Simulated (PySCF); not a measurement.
Gas-phase reaction: 4 GaNH₂ + C₄H₈ (1-butene) → 4 GaH₃ + 4 HCN

Computed with PySCF and rigid-rotor harmonic-oscillator thermochemistry at 1 bar. † marks an energy on the PBE0/def2-TZVP geometry and frequencies; other levels use their own. CCSD(T) freezes the core. 6-31G* has spherical d functions here. All species are closed-shell singlets. Ga: all electrons, no relativistic terms. GaNH₂, GaH₃: computed as isolated molecules; such fragments, hydroxides, amides, oligomers or adducts are transient or little studied in the gas. CCSD(T) isn't extrapolated to the basis-set limit.

```json
[
 {"level": "BLYP/def2-TZVP†", "ΔH°(298 K), kJ": "673"},
 {"level": "CCSD(T)/def2-SVP†", "ΔH°(298 K), kJ": "[?]"},
 {"level": "HF/6-31G*", "ΔH°(298 K), kJ": "[?]"},
 {"level": "PBE/def2-SVP", "ΔH°(298 K), kJ": "774"},
 {"level": "PBE0/def2-QZVP†", "ΔH°(298 K), kJ": "797"}
]
```

**Question.** What belongs in the gaps?

**Answer.** 
- CCSD(T)/def2-SVP†, ΔH°(298 K), kJ: 578
- HF/6-31G*, ΔH°(298 K), kJ: 479
